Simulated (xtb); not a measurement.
A geometry relaxed with GFN2-xTB (xtb), charge 0, multiplicity 1:

```xyz
4

F     -0.5844     1.1361     0.0053
B      0.0550    -0.0027    -0.0004
F     -0.6919    -1.0740     0.0046
H      1.2213    -0.0594    -0.0095
```

Task: Write the SMILES and the bond lengths and angles.

Result: `FBF`
Bonds (Å): F1–B2 1.306, B2–F3 1.306, B2–H4 1.168. Angles (°): F1–B2–F3 115.8, F1–B2–H4 122.1, F3–B2–H4 122.1.
